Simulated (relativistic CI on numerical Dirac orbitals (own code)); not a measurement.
Computed by Dirac-Coulomb-Breit CI, KLI orbitals optimised for each configuration, model QED (radiative potential, 1s self-energy scaled to tabulated hydrogen-like ionisation energies up to Z = 110 and extrapolated), unscaled Slater integrals (own radial code, finite nucleus).

Configurations in the expansion (outside the closed core [Ne]): 3s²3p⁶, 3s²3p⁵3d, 3s3p⁶3d, 3s²3p⁵4s, 3s²3p⁵4p, 3s²3p⁵4d, 3s²3p⁵4f, 3s3p⁶4s, 3s3p⁶4p, 3s²3p⁵5s, 3s²3p⁵5p, 3s3p⁶4d, 3p⁶3d4p, 3s3p⁶4f, 3s²3p⁵5d, 3s²3p⁵5f, 3s²3p⁵5g, 3s²3p⁵6s, 3s²3p⁵6p, 3s²3p⁵6d, 3s3p⁶5s, 3s3p⁶5p, 3p⁶3d², 3p⁵3d³, 3p⁵3d²4s, 3p⁵3d²4p, 3p⁵3d²4d, 3p⁵3d²4f, 3p⁶3d4s, 3p⁵3d4s², 3p⁵3d4s4p, 3p⁵3d4s4d, 3p⁵3d4s4f. Double excitations out of closed p, d and f shells are left out; levels of such configurations are missing from the list, as are those of other unlisted configurations, and high levels can miss mixing partners. These lack a partner that the ground configuration has and come out too high: 3s²3p⁵5s, 3s²3p⁵5p, 3s²3p⁵5d, 3s²3p⁵5f, 3s²3p⁵5g.

At this charge energies of transitions that change n are usually good to better than 1 %, and those within a shell (Δn = 0) to a few per cent.

Outline of the computed level scheme of Og CI. Lowest level of each configuration: 3s²3p⁶ ¹S0 at 0.0 eV; 3s²3p⁵3d ³P°0 at 444.0 eV; 3s3p⁶3d ³D1 at 4883.7 eV; 3s²3p⁵4s ³P°2 at 6201.4 eV; 3s²3p⁵4p ³P1 at 6365.8 eV; 3s²3p⁵4d ³P°0 at 8128.8 eV; 3s²3p⁵4f ³D1 at 8562.1 eV; 3p⁶3d² ³F2 at 9798.2 eV.

Some strong electric-dipole decays among the lowest 45 levels: 3s²3p⁵4f ³G4 → 3s²3p⁵3d ³F°3 (1.6e+15 s⁻¹); 3s²3p⁵4f ³G5 → 3s²3p⁵3d ³F°4 (1.6e+15 s⁻¹); 3s²3p⁵4d ¹P°1 → 3s²3p⁶ ¹S0 (1.6e+15 s⁻¹); 3s²3p⁵4f ³F4 → 3s²3p⁵3d ³D°3 (1.4e+15 s⁻¹); 3s²3p⁵4f ¹F3 → 3s²3p⁵3d ¹D°2 (1.3e+15 s⁻¹); 3s²3p⁵4f ³F3 → 3s²3p⁵3d ³D°2 (1.3e+15 s⁻¹); 3s²3p⁵4f ¹D2 → 3s²3p⁵3d ¹P°1 (1.3e+15 s⁻¹); 3s²3p⁵4f ³D2 → 3s²3p⁵3d ³P°1 (1.0e+15 s⁻¹).

LS names give the leading component of a level, which can be under half, so a name can repeat, a term be missing and a line seem to break the LS rules.

Time and hardware: the calculation behind this took 3.4 s on one thread of Intel Xeon 6975P-C (Granite Rapids). The host was shared with other jobs, which can slow a run.
